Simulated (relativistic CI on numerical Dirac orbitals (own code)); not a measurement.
A reference radial Dirac CI calculation of Mt IV gave the lowest total energy -43800.96666 Ha in 29 SCF steps, from this input:

```
atom Mt  Z=109  charge=3  electrons=106
nucleus A=277  rms_radius_fm=6.0196
hamiltonian dirac-coulomb  breit=on  qed=on  c_scale=1
orbitals kli  potential=per-configuration
slater_scale 1
correlation none
mixing on
grid step=0.0125 r_max=80.9
scf mixing=0.4 start=green max_iterations=150 tolerance=2e-08 node_fill=0.05
configurations
  [Rn] 5f14 6d5 7s
  [Rn] 5f14 6d6
end
```

One setting was then changed, and the output read:

```
SCF 1: [Rn] 5f14 6d5 7s
 iter      energy (Ha)   residual   last orbital (Ha)
    1    -43836.769377   3.53e+00     -2.49810
    2    -43914.831200   1.53e+00     -1.64344
    3    -43922.499528   5.03e-01     -1.41068
    4    -43923.312791   2.82e-01     -1.45506
    5    -43923.539044   8.90e-02     -1.44070
    6    -43923.541435   2.57e-02     -1.41735
error: SCF of 1s2 2s2 2p6 3s2 3p6 3d10 4s2 4p6 4d10 4f14 5s2 5p6 5d10 5f14 6s2 6p6 6d5 7s did not converge
end: not converged
```

Problem. Which setting was changed?
A. configuration list
B. iteration limit
C. end of the grid
D. nuclear radius

Solution. B. The iteration limit 6. This setting is bad on purpose; its numbers may not be properties of the ion.
